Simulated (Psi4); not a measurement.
C2H2Cl2, charge +1, doublet, geometry from GFN2-xTB (a state made from the parent by changing its charge; the spin is typed, not shown lowest). Base run: B3LYP/def2-SVP run with Psi4 1.11.

Geometry (Å):
```xyz
6

Cl     2.0753     0.3549     0.0182
C      0.5831    -0.3670    -0.0010
C     -0.5831     0.3670     0.0010
Cl    -2.0753    -0.3549    -0.0182
H      0.5581    -1.4551    -0.0155
H     -0.5581     1.4551     0.0155
```
Charge +1, spin multiplicity 2.
Orbitals are unrestricted.
All else is at Psi4's defaults (density fitting; Cartesian or spherical functions as each basis is defined).

Each row names what was changed in the base input (with any setting that the change needs).

```csv
change,basis functions,E (Eh),core-seconds (rough)
base,74,-997.12370,4
basis = def2-SV(P),68,-997.11904,4
basis = cc-pVDZ,74,-997.48383,6
basis = cc-pV(D+d)Z,84,-997.49002,5
basis = 6-311G**,100,-997.50841,5
basis = 6-311++G**,118,-997.51276,7
basis = aug-pcseg-1,118,-997.42630,6
basis = aug-cc-pVDZ,118,-997.49133,8
"basis = 6-311+G(2d,p)",136,-997.52086,7
basis = pcseg-2,156,-997.55006,9
basis = cc-pVTZ,156,-997.54239,10
basis = def2-TZVPP,174,-997.53328,10
basis = def2-QZVP,314,-997.56709,20
```

Totals compare only among sets that treat the same electrons; sets with core potentials leave the core out.

Open shells are given as the SCF converged; they aren't shown to be the lowest states, and a large step between rows can be another state.
